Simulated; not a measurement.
Reaction (ligand exchange at a B–C bond): `B[CH](Cl)[Zn][F]` + `N=C(O)Cl` → `BOC(=N)Cl` + `[F][Zn][CH2]Cl`

Computed with an electronic-structure code on PBE0-D4/def2-TZVP structures; ΔE is electronic, products minus reactants. CCSD(T)/CBS adds triple-zeta CCSD(T) − MP2 to the extrapolated MP2 energy (def2 sets, frozen cores). Functionals use def2-TZVPP. Scalar relativity is left out up to krypton. Each species was taken in one conformer, which may not be the lowest.

CCSD(T)/CBS gives -54.8 kJ/mol.

Question: Another level gave -52.1 kJ/mol. Which?
A. PBE0/def2-TZVPP
B. MP2/def2-TZVPP
C. HF/def2-TZVPP
D. ωB97X-V/def2-TZVPP

Answer: B. MP2/def2-TZVPP -52.1, HF/def2-TZVPP -79.9, ωB97X-V -58.9, PBE0 -44.4 kJ/mol.

Largest T1 diagnostic among the species: 0.015.

From PBE to PBE0 (25 % exact exchange), in def2-TZVPP and without D4, ΔE moves by −4.3 kJ/mol. In def2-TZVPP, CCSD(T) changes the Hartree–Fock value by +24.5 kJ/mol (the triples alone add +4.9 kJ/mol) and MP2 changes it by +27.8 kJ/mol.

CCSD(T)/CBS has its own doubt, a few kJ/mol, so smaller differences from it don't rank the levels.

Wall times of runs on species here (6 to 8 atoms): PBE0-D4/def2-TZVPP single point (4 runs), 2 to 6 s each on 2 to 4 threads; CCSD(T)/def2-TZVPP single point (2 runs), 30 s to 3.1 min each on 2 threads. They ran on various Arm Neoverse processors. The hosts were shared, so the times are rough. The program was a development build.
